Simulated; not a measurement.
Results of a calculation; reference values are marked as such.
Species: Mn2+. Configuration: [Ar] 3d5 (the NIST ground configuration). Code: a radial shooting solver on a logarithmic mesh with Libxc functionals. Model: Dirac Kohn-Sham, BLYP, spin-unpolarised, spherical densities, point nucleus; open shells fill j = l - 1/2 first.

Radial electron density D(r) = 4 pi r^2 rho(r):

```
   r/bohr * D(r) (the largest magnitude, 32.9, reaches the edge; | marks zero)
 0.003701 |  *
 0.004207 |  *
 0.004743 |   *
 0.005348 |    *
 0.006029 |     *
 0.006853 |       *
 0.007726 |         *
 0.008711 |           *
 0.009822 |             *
  0.01116 |                *
  0.01259 |                   *
  0.01419 |                      *
    0.016 |                          *
  0.01819 |                              *
   0.0205 |                                  *
  0.02312 |                                      *
  0.02607 |                                         *
  0.02963 |                                             *
   0.0334 |                                               *
  0.03766 |                                                 *
  0.04246 |                                                 *
  0.04826 |                                                 *
  0.05441 |                                               *
  0.06135 |                                            *
  0.06917 |                                          *
  0.07862 |                                       *
  0.08864 |                                      *
  0.09995 |                                      *
   0.1127 |                                        *
   0.1281 |                                           *
   0.1444 |                                                *
   0.1628 |                                                    *
   0.1836 |                                                      *
   0.2086 |                                                      *
   0.2352 |                                                   *
   0.2652 |                                             *
   0.2991 |                                     *
   0.3399 |                             *
   0.3832 |                      *
   0.4321 |                   *
   0.4872 |                   *
   0.5537 |                    *
   0.6243 |                      *
   0.7039 |                        *
   0.7936 |                        *
    0.902 |                     *
    1.017 |                 *
    1.147 |             *
    1.293 |         *
    1.469 |      *
    1.657 |   *
    1.868 |  *
    2.106 | *
    2.394 |*
    2.699 *
    3.043 *
    3.431 *
      3.9 *
    4.397 *
```

D(r) has 3 maxima, at r = 0.0421, 0.194, 0.733 bohr, and minima at 0.0938, 0.468 bohr, inside which lie 2.13, 10.61 electrons.

Time and hardware: the calculation behind this took 0.1 s (wall time) on one thread (processor not recorded).
